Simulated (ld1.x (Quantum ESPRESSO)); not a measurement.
Th: excitation energies, all-electron against ultrasoft

ld1.x (Quantum ESPRESSO) 7.5 input, shortened:

```
&input
   title='Th', zed=90., rel=1, dft='BLYP', iswitch=3,
   config='[Rn] 5f0 6d2 7s2 7p0'
 /
 &inputp
   pseudotype=3, tm=.true., lloc=-1, rcloc=2.55,
   nlcc=.true., new_core_ps=.true., rcore=0.80
 /
8
6S  1  0   2.00   0.00  1.95  2.15  0.0
7S  2  0   2.00   0.00  1.95  2.15  0.0
6P  2  1   6.00   0.00  2.50  3.10  0.0
7P  3  1   0.00   0.00  2.50  3.10  0.0
5D  3  2  10.00   0.00  1.20  1.30  0.0
6D  4  2   2.00   0.00  1.20  1.30  0.0
5F  4  3   0.00   0.00  1.70  2.15  0.0
5F  4  3   0.00   2.55  1.70  2.15  0.0
 &test
   configts(1)='5d10 5f0 6s2 6p6 6d2 7s2 7p0'
 /
```

Energies are relative to the spin-unpolarised reference configuration 5d10 5f0 6s2 6p6 6d2 7s2 7p0; without spin polarisation the order of configurations can differ from experiment. Not all tests gave a result: test run stopped at test 4 of 7 (negative rho).

Its overlap operator is not positive definite in a basis up to 400 Ry (lowest eigenvalue p -0.05), so the file is unfit for use: the generalised eigenproblem breaks down once the basis is large enough, and its test numbers describe a broken file.

```json
{"valence configuration": "5d10 5f0 6s2 6p6 6d2 7s1 7p0", "charge": "+1", "ΔE all-electron (eV)": "6.768", "error AE − PS (meV)": "+303"}
{"valence configuration": "5d10 5f0 6s2 6p6 6d2 7s0 7p0", "charge": "+2", "ΔE all-electron (eV)": "18.961", "error AE − PS (meV)": "+501"}
{"valence configuration": "5d10 5f0 6s2 6p6 6d1 7s0 7p0", "charge": "+3", "ΔE all-electron (eV)": "37.685", "error AE − PS (meV)": "+1921"}
```

Levels in the configuration 5d10 5f0 6s2 6p6 6d2 7s0 7p0:

```json
{"level": "5d", "all-electron (eV)": "-103.647", "pseudo (eV)": "-105.484"}
{"level": "6s", "all-electron (eV)": "-58.677", "pseudo (eV)": "-59.997"}
{"level": "6p", "all-electron (eV)": "-35.964", "pseudo (eV)": "-37.060"}
{"level": "6d", "all-electron (eV)": "-14.795", "pseudo (eV)": "-13.651"}
```

These tests converged, but a pseudo level misses the all-electron one widely, so the file describes the atom poorly there or has found another state: 5d10 5f0 6s2 6p6 6d1 7s0 7p0: empty 7s by 4.0 eV (a node warning on the way).

A Bessel basis up to 400 Ry misses an occupied level by 0.57 Ry, so cutoffs and ghosts were not judged.  The potential misses its own reference levels by up to 1.7 eV, so it is not fit for use.

Time and hardware: the calculation behind this took 9.4 s of wall time on one thread (processor not recorded).
